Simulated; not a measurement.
Sg2+, 104 electrons, occupied as [Rn] 5f14 6d3 7s1. All-electron calculation, non-relativistic Kohn-Sham, RPBE, spin-unpolarised, spherical densities, point nucleus; relativity is left out, which matters for an element this heavy. Program: a radial shooting solver on a logarithmic mesh with Libxc functionals.

Local quantities along the radius. ELF = 1/(1 + alpha^2) is the electron localisation function; alpha = (tau - tau_W)/tau_unif compares the Pauli kinetic energy density with that of the uniform gas; r v_xc is r times the local exchange-correlation potential (hartree bohr).

r (bohr),ELF,alpha,r v_xc
0.0009212,0.999,0.02696,-0.1178
0.001289,0.999,0.02995,-0.1477
0.00179,0.999,0.03455,-0.1857
0.002504,0.998,0.04241,-0.2352
0.003504,0.997,0.05653,-0.2957
0.004865,0.993,0.08350,-0.3633
0.006807,0.980,0.1446,-0.4350
0.009526,0.917,0.3002,-0.4966
0.01322,0.675,0.6943,-0.5337
0.0185,0.362,1.328,-0.5565
0.02569,0.421,1.173,-0.6585
0.03594,0.673,0.6963,-0.8390
0.0503,0.625,0.7746,-0.9362
0.06982,0.394,1.239,-0.9632
0.09771,0.585,0.8428,-1.173
0.1367,0.575,0.8600,-1.265
0.1898,0.379,1.279,-1.266
0.2656,0.707,0.6443,-1.543
0.3687,0.378,1.284,-1.302
0.5159,0.517,0.9666,-1.413
0.722,0.652,0.7307,-1.525
1.002,0.369,1.308,-1.268
1.402,0.558,0.8901,-1.219
1.947,0.433,1.143,-0.9966
2.724,0.155,2.338,-0.7316
3.812,0.200,2.000,-0.5287
5.292,0.210,1.941,-0.5272
7.405,0.041,4.845,-0.1983

On this mesh the ELF has minima near r = 0.022, 0.070, 0.19, 0.44, 1.0, 2.7 bohr, which separate the shells, and maxima near 0.043 (0.70), 0.12 (0.66), 0.27 (0.71), 0.61 (0.70), 1.7 (0.57), 4.5 (0.23).

Cost: the calculation behind this took 0.17 s of wall time on one thread (processor not recorded).
